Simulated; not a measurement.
Geometry optimisation, DFT LDA, scalar-relativistic, plane waves, PAW.

Input:

```yaml
crystal:
  lattice:
    - [9.864, 0.0, 0.0]
    - [-4.932, 8.542475, 0.0]
    - [0.0, 0.0, 11.0]
  atoms:
    - { symbol: C, position: [0.0, 0.0, 0.09090909] }
    - { symbol: C, position: [0.16666666, 0.08333333, 0.09090909] }
    - { symbol: C, position: [-1.0e-08, 0.24999999, 0.09090909] }
    - { symbol: C, position: [0.16666666, 0.33333332, 0.09090909] }
    - { symbol: C, position: [-1.0e-08, 0.49999998, 0.09090909] }
    - { symbol: C, position: [0.16666665, 0.5833333, 0.09090909] }
    - { symbol: C, position: [-2.0e-08, 0.74999996, 0.09090909] }
    - { symbol: C, position: [0.16666665, 0.83333329, 0.09090909] }
    - { symbol: C, position: [0.25, 0.0, 0.09090909] }
    - { symbol: C, position: [0.41666666, 0.08333333, 0.09090909] }
    - { symbol: C, position: [0.24999999, 0.24999999, 0.09090909] }
    - { symbol: C, position: [0.41666666, 0.33333332, 0.09090909] }
    - { symbol: C, position: [0.24999999, 0.49999998, 0.09090909] }
    - { symbol: C, position: [0.41666665, 0.5833333, 0.09090909] }
    - { symbol: C, position: [0.24999998, 0.74999996, 0.09090909] }
    - { symbol: C, position: [0.41666665, 0.83333329, 0.09090909] }
    - { symbol: C, position: [0.5, 0.0, 0.09090909] }
    - { symbol: C, position: [0.66666666, 0.08333333, 0.09090909] }
    - { symbol: C, position: [0.49999999, 0.24999999, 0.09090909] }
    - { symbol: C, position: [0.66666666, 0.33333332, 0.09090909] }
    - { symbol: C, position: [0.49999999, 0.49999998, 0.09090909] }
    - { symbol: C, position: [0.66666665, 0.5833333, 0.09090909] }
    - { symbol: C, position: [0.49999998, 0.74999996, 0.09090909] }
    - { symbol: C, position: [0.66666665, 0.83333329, 0.09090909] }
    - { symbol: C, position: [0.75, 0.0, 0.09090909] }
    - { symbol: C, position: [0.91666666, 0.08333333, 0.09090909] }
    - { symbol: C, position: [0.74999999, 0.24999999, 0.09090909] }
    - { symbol: C, position: [0.91666666, 0.33333332, 0.09090909] }
    - { symbol: C, position: [0.74999999, 0.49999998, 0.09090909] }
    - { symbol: C, position: [0.91666665, 0.5833333, 0.09090909] }
    - { symbol: C, position: [0.74999998, 0.74999996, 0.09090909] }
    - { symbol: C, position: [0.91666665, 0.83333329, 0.09090909] }
    - { symbol: Si, position: [0.95833333, 0.29166665, 0.25090909] }
    - { symbol: F, position: [0.63888889, 0.11111111, 0.20727273] }
    - { symbol: F, position: [0.85787769, 0.33662588, 0.35581818] }
basis:
  ecutwfc: 420.0
kpoints:
  mp_grid: { grid: [2, 2, 1] }
hamiltonian:
  xc: lda
  pseudopotentials: { kind: paw, paw: { folder: soft_1 } }
scf:
  occupations: { method: gaussian, width: 0.02 }
  lower_state_search: "off"
relax:
  f_tol: 0.03
  max_steps: 60
  adjacent_minimum: "off"
output:
  write_density: true
  write_potential: true
  elf: true
  volumetric_format: npy
```

Launched with:

```bash
$ dft run input.yaml --threads 2 --pin off --max-ram 5120MiB --backend cpu --events-out ev --progress --plain --runs-dir out
```

**Question.** Where does it end, and by what steps?

**Answer.** The forces met the threshold. The force dipped under the threshold on the way, but the program's further checks kept it going. Limits of this set-up: slab without dipole correction, no dispersion correction for a molecule that may bind weakly, PAW files made for another functional. After 16 steps the energy has fallen by 8.477 eV; F34 moved furthest, 2.20 Å. The start is strongly strained (largest force component 11 eV/Å), so its close contacts needn't be bonds. Parted: C3–Si33 (1.90 → 3.11 Å), C18–F34 (1.37 → 3.17 Å), C28–Si33 (1.90 → 2.82 Å). Joined: Si33–F34 (2.78 → 1.61 Å).

```tsv
step	energy less start (eV)	largest force component (eV/Å)	accepted
0	0.0000	11.049	yes
1	-2.5689	5.477	yes
2	-4.0689	2.681	yes
3	-4.6954	1.035	yes
4	-5.2546	2.062	yes
5	-5.9652	3.488	yes
6	-7.0452	4.022	yes
7	-7.7648	2.772	yes
8	-8.1285	1.277	yes
9	-8.3126	0.548	yes
10	-8.4149	0.243	yes
11	-8.4530	0.202	yes
12	-8.4701	0.036	yes
13	-8.4764	0.034	yes
14	-8.4761	0.168	no
15	-8.4772	0.008	yes
16	-8.4772	0.016	yes
```

```xyz
35
Lattice="9.8640 0.0000 0.0000 -4.9320 8.5425 0.0000 0.0000 0.0000 11.0000" Properties=species:S:1:pos:R:3
C -0.012 -0.045 0.925
C 1.221 0.668 0.926
C -1.243 2.089 0.923
C -0.011 2.803 0.927
C -2.480 4.231 0.922
C -1.245 4.940 0.927
C -3.712 6.363 0.925
C -2.479 7.075 0.926
C 2.454 -0.044 0.927
C 3.687 0.668 0.926
C 1.221 2.091 0.928
C 2.454 2.803 0.928
C -0.013 4.227 0.931
C 1.220 4.939 0.932
C -1.245 6.364 0.927
C -0.012 7.075 0.928
C 4.919 -0.044 0.926
C 6.152 0.667 0.924
C 3.686 2.091 0.926
C 4.918 2.803 0.923
C 2.453 4.227 0.930
C 3.687 4.939 0.928
C 1.220 6.363 0.930
C 2.453 7.075 0.929
C 7.385 -0.044 0.926
C 8.619 0.666 0.923
C 6.149 2.089 0.920
C 7.384 2.803 0.931
C 4.919 4.227 0.925
C 6.151 4.940 0.922
C 3.686 6.363 0.928
C 4.919 7.075 0.926
Si 7.590 2.925 3.739
F 7.311 1.341 3.791
F 6.074 3.464 3.780
```

Time of the run: 3.5 min on 2 threads of Arm Neoverse V1 (shared host), peak memory 1.5 GiB.
